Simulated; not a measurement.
Successive ionisation energies (eV) of one element, from differences of total energies of ions in their ground configurations, starting at charge 22: 586.32, 624.49, 655.58, 686.93, 718.52, 750.30, 891.26, 924.35, 957.37, 998.97, 1033.0, 1066.9, 1162.9, 1200.9, 1615.4, 1684.5, 1754.5, 1825.4, 1897.3, 1970.0, 2043.6, 2136.4. Calculated with a radial shooting solver on a logarithmic mesh with Libxc functionals: non-relativistic Kohn-Sham, PBE, spin-polarised, spherical densities, point nucleus; open shells are filled with parallel spins first (spin-orbit coupling, left out, can overturn this in heavy ions); relativity is left out, which matters for an element this heavy. Which element is it?

Answer. Curium (Z = 96). The first species listed is Cm22+ in [Xe] 4f14 5d6, the last Cm43+ in [Kr] 4d10 4f7.

Time and hardware: 23 timed runs behind this took 0.17 to 0.24 s of wall time each (median 0.2 s), on one thread (processor not recorded).
